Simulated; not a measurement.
**Abstraction of H: SnH(NH2)3 + SiH2(CH2)Cl → Sn(NH2)3 + SiH2(CH3)Cl**

Species: SnH(NH2)3, singlet; SiH2(CH2)Cl, doublet; Sn(NH2)3, doublet; SiH2(CH3)Cl ((chlorosilyl)methane), singlet. A radical takes H: the energy is the difference in strength between the Sn–H bond broken and the C–H bond made.

Shapes, held fixed at every level: PBE0-D4/def2-TZVP. Flexible molecules stand in one conformer, not always the lowest. Programs: an electronic-structure code. Electronic energies: no zero-point or thermal term.

(1) Estimate ΔE of this reaction.

## Answers

(1) The highest level, CCSD(T)/def2-TZVPP, gives ΔE = -137.0 kJ/mol; the levels span -173.2 to -90.5. The column of differences is taken from that level and isn't an error. No measured value is set beside it here. Open shells run unrestricted. For atoms past krypton def2 sets carry core potentials with scalar relativity. Outer-core shells of Sn are correlated in most correlated rows, in sets that cover them unevenly. Core time is wall time times threads, on shared x86 and Arm servers, and rough.

```csv
level,kind,ΔE (kJ/mol),less CCSD(T)/def2-TZVPP,core time (sum over the molecules)
HF/def2-TZVPP,Hartree–Fock,-90.5,+46.5,–
PBE-D4/def2-TZVPP,GGA,-173.2,-36.2,29 s
PBE0-D4/def2-TZVPP,global hybrid,-152.2,-15.2,36 s
wB97M-V/def2-TZVPP,range-separated hybrid,-147.5,-10.5,2 min
wB97X-V/def2-TZVPP,range-separated hybrid,-138.7,-1.7,95 s
B2PLYP/def2-TZVPP,double hybrid,-151.4,-14.4,63 s
CCSD(T)/def2-TZVPP,coupled cluster or CI,-137.0,0.0,10 min
```

Cost: 27 timed runs behind this (inputs of 7 to 11 atoms) took 1.6 s to 2.3 min of wall time each (median 7.5 s), on 2 to 4 threads of AMD EPYC 7R13 or Intel Xeon Platinum 8259CL (where recorded), plus one NVIDIA H100 GPU for one of the runs. Some hosts and some GPUs were shared, so the times are rough. The program was a development build.
